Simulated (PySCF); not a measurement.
Someone meant to run PBE0/6-31G, IEF-PCM(water) run with PySCF on C₃H₁₀OSi, singlet, geometry from GFN2-xTB.

PySCF was given this input:
```python
from pyscf import gto, scf, dft, solvent

mol = gto.M(
    atom='''
Si    0.92981821   -0.55520579   -0.11827101
O     2.44842568   -0.04247446   -0.41206864
C    -0.22508332    0.91804409    0.23473238
C    -1.61991102    0.53586770    0.72371149
C    -2.40107476   -0.26098175   -0.31161516
H     0.91588721   -1.45269289    1.04378361
H     0.64226943   -1.24492447   -1.36855314
H     2.90764566    0.54570984    0.18069388
H     0.23519888    1.56509754    0.98793734
H    -0.32623773    1.52896007   -0.66568473
H    -2.17995124    1.44360433    0.96852321
H    -1.53406964   -0.05276086    1.63984946
H    -3.41197866   -0.45735748    0.03980957
H    -1.91285529   -1.21196162   -0.50823591
H    -2.46435428    0.29142184   -1.24675209
''',
    basis='6-31g',
    verbose=4,
)

mf = dft.RKS(mol)
mf.xc = 'pbe0'
mf = mf.PCM()
mf.with_solvent.method = 'IEF-PCM'
mf.with_solvent.eps = 1.78
mf.kernel()
```

It wrote (shortened):

```
PySCF version 2.14.0

[INPUT] verbose = 4
[INPUT] num. atoms = 15
[INPUT] num. electrons = 50
[INPUT] charge = 0
[INPUT] spin (= nelec alpha-beta = 2S) = 0
[INPUT] symmetry False subgroup None
[INPUT] Mole.unit = angstrom
[INPUT] Symbol           X                Y                Z      unit          X                Y                Z       unit  Magmom
[...]
nuclear repulsion = 240.540687296655
number of shells = 47
number of NR pGTOs = 174
number of NR cGTOs = 69
basis = 6-31g
ecp = {}

******** <class 'pyscf.solvent._attach_solvent.PCMRKS'> ********
method = PCMRKS
initial guess = minao
damping factor = 0
level_shift factor = 0
DIIS = <class 'pyscf.scf.diis.CDIIS'>
diis_start_cycle = 1
diis_space = 8
diis_damp = 0
SCF conv_tol = 1e-09
SCF conv_tol_grad = None
SCF max_cycles = 50
direct_scf = True
direct_scf_tol = 1e-13
XC library pyscf.dft.libxc version 7.1.2
    S. Lehtola, C. Steigemann, M. J. T. Oliveira, and M. A. L. Marques,  SoftwareX 7, 1–5 (2018)
XC functionals = pbe0
    C. Adamo and V. Barone,  J. Chem. Phys. 110, 6158 (1999)
    M. Ernzerhof and G. E. Scuseria,  J. Chem. Phys. 110, 5029 (1999)
radial grids:
    Treutler-Ahlrichs [JCP 102, 346 (1995); DOI:10.1063/1.469408] (M4) radial grids

becke partition: Becke, JCP 88, 2547 (1988); DOI:10.1063/1.454033
pruning grids: <function nwchem_prune>
grids dens level: 3
symmetrized grids: False
atomic radii adjust function: <function treutler_atomic_radii_adjust>
small_rho_cutoff = 0
******** <class 'pyscf.solvent.pcm.PCM'> (In testing) ********

WARN: PCM is an experimental feature. It is still in testing.
Features and APIs may be changed in the future.

lebedev_order = 29 (302 grids per sphere)
eps = 1.78
frozen = False
Set gradient conv threshold to 3.16228e-05
Initial guess from minao.
tot grids = 173696
PCM E_diel = -0.000183356078400939
Solvent Energy = -0.000183356078400939
init E= -484.910289422662
[...]
PCM E_diel = -0.00532544933377291
Solvent Energy = -0.00532544933377291
cycle= 1 E= -484.499802212054  delta_E= 0.41  |g|= 0.751  |ddm|= 3.19
[...]
PCM E_diel = -0.00188127690114408
Solvent Energy = -0.00188127690114408
cycle= 2 E= -484.37780299476  delta_E= 0.122  |g|= 1.09  |ddm|= 1.69
[...]
PCM E_diel = -0.00339980870401304
Solvent Energy = -0.00339980870401304
cycle= 3 E= -484.615589866679  delta_E= -0.238  |g|= 0.095  |ddm|= 1.12
[...]
PCM E_diel = -0.00321398348726044
Solvent Energy = -0.00321398348726044
cycle= 4 E= -484.617518270421  delta_E= -0.00193  |g|= 0.0337  |ddm|= 0.127
[...]
PCM E_diel = -0.00325012761050826
Solvent Energy = -0.00325012761050826
cycle= 5 E= -484.617817455753  delta_E= -0.000299  |g|= 0.00329  |ddm|= 0.036
[...]
PCM E_diel = -0.00324577083404408
Solvent Energy = -0.00324577083404408
cycle= 6 E= -484.617820201287  delta_E= -2.75e-06  |g|= 0.00147  |ddm|= 0.00554
[...]
PCM E_diel = -0.00324634680985784
Solvent Energy = -0.00324634680985784
cycle= 7 E= -484.617820771059  delta_E= -5.7e-07  |g|= 0.000181  |ddm|= 0.00148
[...]
PCM E_diel = -0.00324635139577786
Solvent Energy = -0.00324635139577786
cycle= 8 E= -484.617820781386  delta_E= -1.03e-08  |g|= 3.71e-05  |ddm|= 0.000312
[...]
PCM E_diel = -0.00324643350489958
Solvent Energy = -0.00324643350489958
cycle= 9 E= -484.617820781847  delta_E= -4.62e-10  |g|= 1.08e-05  |ddm|= 6.82e-05
[...]
PCM E_diel = -0.00324640213279986
Solvent Energy = -0.00324640213279986
Extra cycle  E= -484.617820781843  delta_E= 4.43e-12  |g|= 1.26e-05  |ddm|= 2.11e-05
converged SCF energy = -484.617820781843
```

### Question
What went wrong, and how is it mended?

### Answer
The optical dielectric constant of water was typed for the static one. The run ends without an error, but with the wrong result: -484.61782 Eh against -484.62457 Eh for the correct input (4.23 kcal/mol). Mend: 78.3553.
```diff
 mf.with_solvent.method = 'IEF-PCM'
-mf.with_solvent.eps = 1.78
+mf.with_solvent.eps = 78.3553
 mf.kernel()
```
